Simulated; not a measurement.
Species: Pr V. Configuration: [Xe] 6p(1/2: 1, 3/2: 0) (not the ground configuration).

Calculated with a radial shooting solver on a logarithmic mesh with Libxc functionals: Dirac Kohn-Sham, relativistic LDA (MacDonald-Vosko exchange, VWN5 correlation), spin-unpolarised, spherical densities, finite nucleus; Fermi nuclear charge, rms radius 4.8919 fm.

Energy parts (eV):
part                      energy
total                 -250806.84
kinetic                268922.44
electron-nucleus      -608361.01
Hartree                 93870.69
exchange-correlation    -5238.97

Orbitals (lengths in bohr, moments of r in powers of bohr; <r^-3> diverges for s and p1/2; r(max) is where P^2 peaks):
[
 {"orbital": "1s1/2", "occ.": "2", "eigenvalue (eV)": "-41578.63", "<r>": "0.02419", "<r^4>": "1.670e-06", "r(max)": "0.01548", "<r^-3>": "-"},
 {"orbital": "2s1/2", "occ.": "2", "eigenvalue (eV)": "-6751.377", "<r>": "0.1029", "<r^4>": "0.0002726", "r(max)": "0.08773", "<r^-3>": "-"},
 {"orbital": "2p1/2", "occ.": "2", "eigenvalue (eV)": "-6392.084", "<r>": "0.08629", "<r^4>": "0.0001705", "r(max)": "0.06668", "<r^-3>": "-"},
 {"orbital": "2p3/2", "occ.": "4", "eigenvalue (eV)": "-5915.124", "<r>": "0.09257", "<r^4>": "0.0002140", "r(max)": "0.07202", "<r^-3>": "7453"},
 {"orbital": "3s1/2", "occ.": "2", "eigenvalue (eV)": "-1512.091", "<r>": "0.2730", "<r^4>": "0.01101", "r(max)": "0.2502", "<r^-3>": "-"},
 {"orbital": "3p1/2", "occ.": "2", "eigenvalue (eV)": "-1357.813", "<r>": "0.2624", "<r^4>": "0.01018", "r(max)": "0.2367", "<r^-3>": "-"},
 {"orbital": "3p3/2", "occ.": "4", "eigenvalue (eV)": "-1263.337", "<r>": "0.2747", "<r^4>": "0.01208", "r(max)": "0.2483", "<r^-3>": "1517"},
 {"orbital": "3d3/2", "occ.": "4", "eigenvalue (eV)": "-991.6529", "<r>": "0.2457", "<r^4>": "0.009125", "r(max)": "0.1988", "<r^-3>": "250.5"},
 {"orbital": "3d5/2", "occ.": "6", "eigenvalue (eV)": "-971.2075", "<r>": "0.2495", "<r^4>": "0.009625", "r(max)": "0.2021", "<r^-3>": "227.1"},
 {"orbital": "4s1/2", "occ.": "2", "eigenvalue (eV)": "-352.4693", "<r>": "0.6190", "<r^4>": "0.2708", "r(max)": "0.5785", "<r^-3>": "-"},
 {"orbital": "4p1/2", "occ.": "2", "eigenvalue (eV)": "-294.2245", "<r>": "0.6345", "<r^4>": "0.3116", "r(max)": "0.5858", "<r^-3>": "-"},
 {"orbital": "4p3/2", "occ.": "4", "eigenvalue (eV)": "-273.1682", "<r>": "0.6612", "<r^4>": "0.3667", "r(max)": "0.6101", "<r^-3>": "339.4"},
 {"orbital": "4d3/2", "occ.": "4", "eigenvalue (eV)": "-176.5789", "<r>": "0.7047", "<r^4>": "0.5275", "r(max)": "0.6250", "<r^-3>": "47.54"},
 {"orbital": "4d5/2", "occ.": "6", "eigenvalue (eV)": "-172.7720", "<r>": "0.7138", "<r^4>": "0.5548", "r(max)": "0.6329", "<r^-3>": "42.71"},
 {"orbital": "5s1/2", "occ.": "2", "eigenvalue (eV)": "-88.7163", "<r>": "1.393", "<r^4>": "6.702", "r(max)": "1.290", "<r^-3>": "-"},
 {"orbital": "5p1/2", "occ.": "2", "eigenvalue (eV)": "-70.9197", "<r>": "1.514", "<r^4>": "9.616", "r(max)": "1.384", "<r^-3>": "-"},
 {"orbital": "5p3/2", "occ.": "4", "eigenvalue (eV)": "-67.0407", "<r>": "1.576", "<r^4>": "11.26", "r(max)": "1.441", "<r^-3>": "62.58"},
 {"orbital": "6p1/2", "occ.": "1", "eigenvalue (eV)": "-27.8085", "<r>": "3.257", "<r^4>": "190.1", "r(max)": "3.110", "<r^-3>": "-"},
 {"orbital": "6p3/2", "occ.": "0", "eigenvalue (eV)": "-26.8871", "<r>": "3.356", "<r^4>": "213.7", "r(max)": "3.217", "<r^-3>": "15.06"}
]

The highest occupied level is 6p1/2 at -27.808 eV. The density falls to 0.001 e/bohr^3 at r = 4.24 bohr. Summed over all electrons, <r^2> = 43.50 bohr^2, which gives a Langevin (diamagnetic) susceptibility term of -34.5 x 10^-6 cm^3/mol. The electron density at the nucleus is 4.118e+05 e/bohr^3.

Timing: the calculation behind this took 0.14 s on one thread (processor not recorded).
